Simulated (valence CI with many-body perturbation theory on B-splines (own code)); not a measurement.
**Ds79+: electric-dipole lines**

Calculated by valence CI with perturbative core correlation (CI+MBPT): three valence electrons over a frozen Dirac-Fock core [Ar] 3d10, a basis of 11 s, 11 p, 10 d, 8 f, 5 g, 2 h functions for each j, with the one-electron correlation potential Σ1 (screened to all orders), the two-electron term Σ2, the three-electron term Σ3, Breit, model QED; selected single and double excitations, second order for the rest, scaled by the run's own slope (own B-spline code, finite nucleus).

No measured spectrum was set against this ion. As an estimate, large intervals hold to a few tenths of a per cent, small ones and those within an open d or f shell to about a per cent.

Lines 1 to 50 of 600 in falling wavelength, among levels below 232.70 Ry, chosen from the strongest by gf and those to the six lowest levels. Wavelengths and rates use the calculated energies. Electric multipoles are in the length gauge, E1 and E2 with the static RPA response of the core. Weak lines are less certain than strong ones. Lines between different terms over intervals too small for the method are left out, as are lines whose strength nearly cancels. Where a level lies close to another of its J and parity, the split of strength between their lines is uncertain. The highest levels of a list are the least certain.

Levels are named by their leading jj configuration (3d3/2^4 stands for four electrons in 3d with j = 3/2), which in mixed levels can hold well under half, so a name can repeat and another be missing. Letters in brackets count levels of one name in rising energy.

```tsv
λ vac (Å)	Upper	Lower	A (s⁻¹)	S (a.u.)
137.6	(4s 4p1/2 5p1/2) J=3/2	(4s 4p1/2 5s) J=1/2 [b]	1.24e+10	6.36e-02
124.3	(4s 4p1/2 5p1/2) J=1/2 [a]	(4s 4p1/2 5s) J=1/2 [a]	3.86e+10	7.33e-02
123.9	(4s 4p1/2 5p1/2) J=3/2	(4s 4p1/2 5s) J=3/2	2.43e+10	9.12e-02
118.8	(4s^2 5p1/2) J=1/2	(4s^2 5s) J=1/2	4.63e+10	7.65e-02
110.5	(4s 4p1/2 5p1/2) J=1/2 [b]	(4s 4p1/2 5s) J=3/2	5.04e+10	6.73e-02
70.87	(4p1/2 4d3/2 4f5/2) J=9/2	(4s 4d3/2 4f5/2) J=9/2	2.26e+10	3.97e-02
70.60	(4p1/2 4p3/2 4d3/2) J=7/2	(4s 4p3/2 4d3/2) J=5/2 [b]	2.32e+10	3.22e-02
69.25	(4s 4p1/2 4p3/2) J=3/2 [a]	(4s^2 4p3/2) J=3/2	8.01e+09	5.25e-03
69.22	(4s 4p1/2 4d3/2) J=5/2	(4s^2 4d3/2) J=3/2	4.11e+10	4.03e-02
67.68	(4p1/2 4d3/2 4d5/2) J=9/2	(4s 4d3/2 4d5/2) J=7/2 [b]	2.77e+10	4.23e-02
67.62	(4p1/2 4d3/2^2) J=5/2	(4s 4d3/2^2) J=3/2	3.81e+10	3.49e-02
67.49	(4p1/2 4d3/2 4f5/2) J=7/2	(4s 4d3/2 4f5/2) J=5/2 [b]	2.74e+10	3.33e-02
66.78	(4p1/2 4p3/2 4d5/2) J=9/2	(4s 4p3/2 4d5/2) J=7/2 [b]	2.11e+10	3.11e-02
66.72	(4p1/2 4p3/2 4f5/2) J=9/2	(4s 4p3/2 4f5/2) J=7/2 [b]	3.89e+10	5.70e-02
66.26	(4p1/2 4d3/2 4f5/2) J=9/2	(4s 4d3/2 4f5/2) J=7/2 [a]	5.52e+10	7.92e-02
65.76	(4p1/2 4d3/2 4f5/2) J=5/2	(4s 4d3/2 4f5/2) J=5/2 [a]	3.60e+10	3.03e-02
65.22	(4p1/2 4p3/2 4d5/2) J=7/2 [b]	(4s 4p3/2 4d5/2) J=5/2 [b]	4.07e+10	4.46e-02
65.19	(4p1/2 4p3/2 4f7/2) J=11/2	(4s 4p3/2 4f7/2) J=9/2 [b]	5.31e+10	8.71e-02
65.06	(4p1/2 4p3/2^2) J=5/2	(4s 4p3/2^2) J=3/2	3.56e+10	2.90e-02
64.70	(4p1/2 4d3/2 4f5/2) J=5/2	(4s 4d3/2 4f5/2) J=3/2 [a]	4.38e+10	3.51e-02
64.61	(4s 4p1/2 4f5/2) J=7/2	(4s^2 4f5/2) J=5/2	6.18e+10	6.58e-02
64.31	(4p1/2 4p3/2 4f7/2) J=9/2 [b]	(4s 4p3/2 4f7/2) J=7/2 [b]	4.48e+10	5.88e-02
64.22	(4p1/2 4d5/2^2) J=9/2	(4s 4d5/2^2) J=7/2	5.25e+10	6.86e-02
64.02	(4s 4p1/2 4d5/2) J=7/2	(4s^2 4d5/2) J=5/2	5.64e+10	5.85e-02
63.62	(4s 4p1/2 4p3/2) J=5/2	(4s^2 4p3/2) J=3/2	5.08e+10	3.87e-02
63.49	(4s 4p1/2 4f7/2) J=9/2	(4s^2 4f7/2) J=7/2	7.65e+10	9.67e-02
63.27	(4p1/2 4d3/2 4d5/2) J=9/2	(4s 4p3/2 4f5/2) J=9/2	3.22e+10	4.03e-02
62.78	(4p1/2 4d5/2^2) J=5/2	(4s 4d5/2^2) J=3/2	5.07e+10	3.72e-02
62.29	(4p1/2 4p3/2 4d5/2) J=9/2	(4s 4p3/2 4d5/2) J=7/2 [a]	2.44e+10	2.92e-02
62.14	(4s 4p1/2 4f7/2) J=7/2 [b]	(4s^2 4f7/2) J=7/2	5.84e+10	5.53e-02
62.10	(4p1/2 4d3/2 4d5/2) J=7/2	(4s 4d3/2 4d5/2) J=7/2 [a]	3.31e+10	3.13e-02
62.04	(4s 4p1/2 4f5/2) J=5/2 [b]	(4s^2 4f5/2) J=5/2	5.72e+10	4.04e-02
61.83	(4s 4p1/2 4f5/2) J=3/2	(4s^2 4f5/2) J=5/2	7.16e+10	3.34e-02
61.28	(4s 4p1/2 4f7/2) J=5/2	(4s^2 4f7/2) J=7/2	7.22e+10	4.92e-02
61.07	(4p1/2 4p3/2 4d3/2) J=7/2	(4s 4p3/2 4d3/2) J=7/2	4.66e+10	4.19e-02
60.89	(4s 4p1/2 4d5/2) J=5/2 [b]	(4s^2 4d5/2) J=5/2	5.75e+10	3.84e-02
60.72	(4p1/2^2 4p3/2) J=3/2	(4s 4p1/2 4p3/2) J=3/2 [b]	5.45e+10	2.41e-02
60.59	(4p1/2 4p3/2 4d5/2) J=5/2 [a]	(4s 4p3/2 4d5/2) J=3/2 [a]	5.11e+10	3.36e-02
60.59	(4p1/2 4p3/2 4f5/2) J=9/2	(4s 4d3/2 4d5/2) J=9/2	4.36e+10	4.79e-02
60.45	(4s 4p1/2^2) J=1/2	(4s^2 4p1/2) J=1/2	1.18e+11	2.57e-02
60.16	(4s 4p1/2 4d5/2) J=3/2	(4s^2 4d5/2) J=5/2	7.44e+10	3.20e-02
60.04	(4p1/2^2 4d5/2) J=5/2	(4s 4p1/2 4d5/2) J=3/2	5.67e+10	3.64e-02
59.38	(4p1/2^2 4f5/2) J=5/2	(4s 4p1/2 4f5/2) J=3/2	7.15e+10	4.44e-02
59.33	(4p1/2^2 4d5/2) J=5/2	(4s 4p1/2 4d5/2) J=5/2 [b]	7.18e+10	4.44e-02
59.33	(4p1/2 4d3/2^2) J=3/2	(4s 4d3/2^2) J=5/2	9.40e+10	3.87e-02
59.27	(4p1/2 4d5/2^2) J=3/2	(4s 4d5/2^2) J=5/2	7.88e+10	3.24e-02
59.22	(4p1/2 4d5/2^2) J=5/2	(4s 4d5/2^2) J=5/2	5.81e+10	3.57e-02
59.19	(4p1/2^2 4f5/2) J=5/2	(4s 4p1/2 4f5/2) J=5/2 [b]	8.42e+10	5.17e-02
59.16	(4p1/2 4p3/2 4f7/2) J=7/2 [b]	(4s 4p3/2 4f7/2) J=5/2 [a]	6.65e+10	5.44e-02
58.83	(4p1/2^2 4f7/2) J=7/2	(4s 4p1/2 4f7/2) J=5/2	1.01e+11	8.14e-02
```

The run behind this took 1.8 min of wall time on one thread of Arm Neoverse V1. The host was shared with other jobs, which can slow a run.
